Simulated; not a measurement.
A set of 12 reactions (group exchange), with CCSD(T)/CBS values in kJ/mol:

| reaction | ΔE |
| --- | --- |
| `[SiH3]C[SiH2][SeH]` + `COCF` → `CO[SiH2][SeH]` + `FCC[SiH3]` | -78.7 |
| `[AlH2][CH2][GeH3]` + `CC(F)CCl` → `C[CH]([AlH2])CCl` + `F[CH2][GeH3]` | 75.1 |
| `C[N](C)[Ge]([F])([F])[F]` + GeH₄ → `[F][Ge]([F])([F])[GeH3]` + `CNC` | -11.3 |
| `CO[SiH](I)OC` + `C#N` → `CO[SiH](C#N)OC` + HI | 61.4 |
| `[F][Sn]([F])([F])[F]` + `C=CCC(C)C` → `C=[CH][Sn]([F])([F])[F]` + `CC(C)CF` | 70.6 |
| `BN(C)[SiH2]Cl` + `COC#N` → `BCOC#N` + `CN[SiH2]Cl` | 136.8 |
| `[BH2][GeH]([CH3])[F]` + `CCCCl` → `BC(Cl)CC` + `[CH3][GeH2][F]` | -25.2 |
| `FCOB[SiH3]` + `C/C=[CH]/[AlH2]` → `[AlH2]/[CH]=C/B[SiH3]` + `COCF` | 166.4 |
| `FCNC[SiH3]` + `[CH3][GaH2]` → `[SiH3]C[CH2][GaH2]` + `NCF` | -30.5 |
| `CC#CC(F)F` + `[SiH3][SiH3]` → `FC(F)[SiH2][SiH3]` + `C#CC` | 2.7 |
| `BB(C)Cl` + `COBF` → `BB(F)OC` + `CBCl` | 16.9 |
| `CNC(O)F` + `[SiH3]S` → `OC(F)[SiH2]S` + CH₃NH₂ | 2.8 |

Program: an electronic-structure code. Geometries: PBE0-D4/def2-TZVP. ΔE: electronic, gas phase. CCSD(T)/CBS adds triple-zeta CCSD(T) − MP2 to the extrapolated MP2 energy (def2 sets, frozen cores). This one scheme is used for every species. Double bonds are as drawn, so ΔE can hold a change between cis and trans. DFT in def2-TZVPP. B3LYP here is the variant with VWN-RPA as its local correlation; programs differ in this. def2 core potentials past Kr. For Ga, Ge, I, Se, Sn outer-core shells are correlated without core-valence functions, which leaves a few kJ/mol of doubt a bond. Scalar relativity is left out up to krypton. One conformer a species, not always the lowest. Close contacts that the SMILES don't draw, and that count in the energies: Cl···B 2.13 Å in `BC(Cl)CC`.

Problem. Give the mean, mean absolute and largest difference (level minus CCSD(T)/CBS, kJ/mol) for: PBE-D4, r2SCAN-D4, PBE0-D4, B3LYP-D4, ωB97X-V, ωB97M-V, r2SCAN, B3LYP, CCSD/def2-TZVPP, CCSD(T)/def2-TZVPP, MP2/def2-QZVPP, SCS-MP2/def2-QZVPP, HF/CBS(def2), CCSD/CBS(def2). (An estimate is asked.)

Solution. The program gave:
| level | mean | mean absolute | largest |
| --- | --- | --- | --- |
| PBE-D4 | -3.3 | 7.1 | -19.3 |
| r2SCAN-D4 | -0.9 | 3.8 | -9.1 |
| PBE0-D4 | -1.3 | 4.5 | -11.4 |
| B3LYP-D4 | -2.3 | 4.5 | -10.2 |
| ωB97X-V | -0.4 | 3.6 | 7.8 |
| ωB97M-V | -1.5 | 3.4 | -6.6 |
| r2SCAN | -1.1 | 4.2 | -8.6 |
| B3LYP | -3.4 | 7.7 | -17.6 |
| CCSD/def2-TZVPP | 0.4 | 4.2 | -12.1 |
| CCSD(T)/def2-TZVPP | 0.4 | 3.7 | -10.1 |
| MP2/def2-QZVPP | 1.8 | 3.7 | 8.7 |
| SCS-MP2/def2-QZVPP | 1.1 | 2.8 | 5.4 |
| HF/CBS(def2) | 2.5 | 11.9 | 25.1 |
| CCSD/CBS(def2) | 0.0 | 2.0 | 5.8 |

The largest T1 diagnostic in the set is 0.015, for `[F][Sn]([F])([F])[F]` (customary mark 0.02).

CCSD(T)/CBS is a level of theory with its own doubt, and the functionals carry their triple-zeta basis error, so these figures describe this set and don't rank the functionals.

Wall times of runs on species here (2 to 18 atoms): PBE-D4/def2-TZVPP single point (47 runs), 0.35 to 11 s each on 2 to 4 threads, plus one NVIDIA H100 GPU for 4 of the runs; CCSD(T)/def2-QZVPP single point (3 runs), 2.6 to 33 s each on 2 threads; r2SCAN-D4/def2-TZVPP single point (47 runs), 0.6 to 12 s each on 2 to 4 threads, plus one NVIDIA H100 GPU for 4 of the runs; wB97M-V/def2-TZVPP single point (47 runs), 0.95 to 17 s each on 2 to 4 threads, plus one NVIDIA H100 GPU for 4 of the runs; PBE0-D4/def2-TZVP relaxation (47 runs), 1.3 to 83 s each on 2 to 4 threads, plus one NVIDIA H100 GPU for 4 of the runs; PBE0-D4/def2-TZVP vibrational analysis (36 runs), 3.6 s to 6.8 min each on 2 to 4 threads, plus one NVIDIA H100 GPU for one of the runs. They ran on various AMD EPYC, Arm Neoverse and Intel Xeon processors (where recorded). Some hosts and some GPUs were shared with other jobs. The program was a development build.
